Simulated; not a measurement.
Question: The americium ion Am+ is in [Rn] 5f(5/2: 6, 7/2: 1) 7s1. All-electron calculation, Dirac Kohn-Sham, relativistic LDA (MacDonald-Vosko exchange, VWN5 correlation), spin-unpolarised, spherical densities, finite nucleus; Fermi nuclear charge, rms radius of each element as measured or else 0.836 A^(1/3) + 0.57 fm. Program: a radial shooting solver on a logarithmic mesh with Libxc functionals. Sub-shells are occupied by j as written (lower j first in brackets). One electron is removed from 6p3/2, 5f5/2, 5f7/2, 7s1/2 in turn, with full relaxation. Which removal costs least, and what does each cost?

Answer: 7s1/2 12.043 eV; 5f7/2 14.218 eV; 5f5/2 15.479 eV; 6p3/2 31.838 eV. The 7s1/2 electron leaves first.

Time and hardware: 5 timed runs behind this needed 0.2 to 0.22 s of wall time each (median 0.21 s), on one thread (processor not recorded).
